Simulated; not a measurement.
All-electron atom: Br V in [Ar] 3d10 4s2 4p1 (the NIST ground configuration). Calculated with a radial shooting solver on a logarithmic mesh with Libxc functionals: scalar-relativistic Kohn-Sham, r2SCAN, spin-unpolarised, spherical densities, finite nucleus; meta-GGA in the generalised Kohn-Sham scheme; Fermi nuclear charge, rms radius 4.1629 fm.

Normalised radial functions P(r) = r R(r), r in bohr:

```
   r/bohr * 2p, o 4s, + 5s (the largest magnitude, 2.4, reaches the edge; | marks zero, & curves that meet)
 0.002911                             &o
 0.004449                             &o
 0.006798                             |&
  0.01039                             |&o
  0.01587                             |+o*
  0.02426                             |+o  *
  0.03706                             |&        *
  0.05664                             &                *
  0.08654                           o+|                       *
   0.1322                          o+ |                          *
   0.2021                            &|                     *
   0.3088                             | + o      *
   0.4718                             | +* o
    0.721                           o+*
    1.102                    o    +   *
    1.684                    o       +*
    2.552                         o   *     +
      3.9                             &     +
    5.959                             & +
    9.106                             &
```

2p: eigenvalue -1593.7 eV, 0 radial nodes, <r> = 0.165 bohr, 90 % of the charge inside 0.270 bohr. 4s: eigenvalue -67.870 eV, 3 radial nodes at r = 0.0547, 0.224, 0.665 bohr, <r> = 1.51 bohr, 90 % of the charge inside 2.19 bohr. 5s (empty): eigenvalue -24.967 eV, 4 radial nodes at r = 0.0547, 0.222, 0.642, 1.75 bohr, <r> = 3.35 bohr, 90 % of the charge inside 4.77 bohr.

Run time: the calculation behind this took 0.13 s on one thread (processor not recorded).
